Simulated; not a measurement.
Input (RI-MP2/cc-pV(Q+d)Z): A basis named .json is the Basis Set Exchange file of that set.

Input:
```yaml
crystal:
  periodic: [false, false, false]
  atoms:
    - {symbol: F, position_ang: [-1.11635281, -0.58424810, 0.02514002]}
    - {symbol: S, position_ang: [0.00367170, 0.66425688, -0.02689781]}
    - {symbol: F, position_ang: [1.10982535, -0.59665303, 0.02267831]}
basis:
  gaussian:
    orbitals: cc-pV_Q+d_Z.json
    fitting: {mean_field: def2-universal-jkfit, correlation: cc-pVQZ-RIFIT.json}
magnetization: {spin_polarized: true, initial_magnetization: 2}
correlation: {method: mp2, electrons: outside_noble_gas}
```

End of the output:

```
WARN dft: RAYON_NUM_THREADS=1 ignored (pool sized by the plan → 1); use --threads N
Functional definition: HF
integrals: 0.09 GiB planned
282 factors; integrals over basis functions are off by at most 1.4e0 eV
422 factors; integrals over basis functions are off by at most 7.1e-1 eV
mean field: 0.37 GiB planned
mean field evaluation 1: about -16226.1442 eV, gradient 2.5e1 eV
mean field evaluation 2: about -16227.7340 eV, gradient 1.8e1 eV
mean field evaluation 4: about -16228.7227 eV, gradient 1.2e0 eV
mean field evaluation 8: about -16228.7464 eV, gradient 2.2e-6 eV
mean field -16228.74637363 eV, -596.3954289914 hartree, gradient 2.1e-6 eV, S^2 2.039926; 0 other end points of the search recorded, 0 dependent functions left out
7 core orbitals not correlated
reference -16228.74637363 eV, -596.3954289914 hartree; 11, 9 occupied and 156, 158 virtual orbitals, 422 factors
second order -19.82220774 eV of doubles, -0.00000000 eV of singles
Total energy: -16248.56858137 eV, -597.1238816898 hartree
```
